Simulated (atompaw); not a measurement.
Building the PAW (atompaw) potential for neptunium (Np) (LDA (PW92), scalar-relativistic).

| Quantity | Value |
| --- | --- |
| Element | Np (Z = 93) |
| Generator | atompaw 4.2.0.5 |
| Type | PAW |
| Functional | LDA (PW92) |
| Relativity | scalar-relativistic |
| Frozen core | [Xe] 4f14 5d10 |
| Valence charge | 15 |
| Reference configuration | 5f3.5 6s2 6p6 6d1.5 7s2 7p0 |
| Partial waves | 6s (bound): rc 1.95 bohr; 7s (bound): rc 2.85 bohr; 6p (bound): rc 3.00 bohr; 7p (bound, empty): rc 3.00 bohr; 6d (bound): rc 3.00 bohr; 6d channel at 1.5 Ry: rc 3.00 bohr; 5f (bound): rc 3.00 bohr; 5f channel at 4.9 Ry: rc 1.15 bohr |
| Local potential | troulliermartins scheme with l = 4 at 0 Ry, radius 2.15 bohr |
| Core correction | smooth core density matched at 2.60 bohr |
| Augmentation charge | sinc compensation charge, radius 2.35 bohr; PAW radius 3.00 bohr; waves and projectors: custom polynom2 7 10 vanderbiltortho |

All-electron outer shells of the reference configuration (LDA (PW92), scalar-relativistic, ld1.x):

| shell | level (eV) | outermost node (bohr) | outermost maximum (bohr) |
| --- | --- | --- | --- |
| 5p | -219.61 | 0.40 | 0.69 |
| 5d | -106.85 | 0.42 | 0.78 |
| 6s | -51.64 | 0.76 | 1.31 |
| 6p | -25.21 | 0.87 | 1.58 |
| 5f | -6.00 | 0.43 | 1.02 |
| 7s | -4.67 | 1.70 | 3.34 |
| 6d | -2.82 | 1.04 | 2.32 |
| 7p | -1.26 | 2.15 | 4.79 |

What the tests gave:

```json
{"Cutoffs needed": "25 Ry and 50 Ry (the cutoffs (Ry, on a coarse ladder) from which the occupation-weighted sum of valence levels, in a spherical-Bessel basis at the reference potential, stays within 10 and 1 mRy of its value at 400 Ry)", "Ghost test": "ghost state, extra bound levels that the all-electron valence spectrum of the same l lacks: s at -8.6 eV; a true bound ghost makes a file unfit for plane-wave use (spherical-Bessel basis up to 400 Ry, 20 bohr box)", "Lowest eigenvalue of the overlap operator": "0.31 (s channel)", "Overlap eigenvalues printed by atompaw (projector basis)": "0.177, 2.33, 3.16, 10.6, 91.3, 339, 2.67e+04, 1.29e+05", "Share of each valence orbital outside the PAW sphere": "6s 0 %, 7s 74 %, 6p 3 %, 7p 94 %, 6d 44 %, 5f 3 %"}
```

Generation and tests took about 30 s on one core of a shared server CPU.
